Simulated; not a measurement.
Input (r2SCAN/def2-TZVPD):

Input:
```yaml
crystal:
  periodic: [false, false, false]
  atoms:
    - {symbol: Si, position_ang: [-0.50392268, -0.24438052, -0.41745619]}
    - {symbol: O, position_ang: [0.79281071, 0.27433534, 0.64173807]}
    - {symbol: H, position_ang: [0.71243174, 1.22664445, 0.71048216]}
basis:
  gaussian:
    orbitals: def2-TZVPD
hamiltonian:
  xc: {name: r2SCAN}
total_charge: -1
output: {forces: true}
```

End of the output:

```
integrals: 0.02 GiB planned
510 factors; their error is unknown
mean field: 0.20 GiB planned
mean field evaluation 1: about -9936.1302 eV, gradient 3.1e1 eV
mean field evaluation 2: about -9920.0191 eV, gradient 8.1e1 eV
mean field evaluation 4: about -9938.6674 eV, gradient 5.9e0 eV
mean field evaluation 8: about -9938.7882 eV, gradient 6.6e-2 eV
mean field evaluation 16: about -9938.7794 eV, gradient 4.5e-4 eV
mean field evaluation 32: about -9938.1099 eV, gradient 1.4e-1 eV
mean field -9938.77939421 eV, -365.2434059905 hartree, gradient 2.5e-5 eV, S^2 0.000000; 5 other end points of the search recorded, 0 dependent functions left out
the calculation of the forces begins
reference -9938.77940304 eV, -365.2434063151 hartree; 12, 12 occupied and 80, 80 virtual orbitals, 510 factors
Total energy: -9938.77940304 eV, -365.2434063151 hartree
Atom 0 at    -0.503923    -0.244381    -0.417456 Å, force     0.280496     0.131047     0.231687 eV/Å
Atom 1 at     0.792811     0.274335     0.641738 Å, force    -0.255305    -0.125524    -0.211731 eV/Å
Atom 2 at     0.712432     1.226644     0.710482 Å, force    -0.025192    -0.005523    -0.019955 eV/Å
Dipole moment:     0.440358     0.328416     0.380479 e Å
```
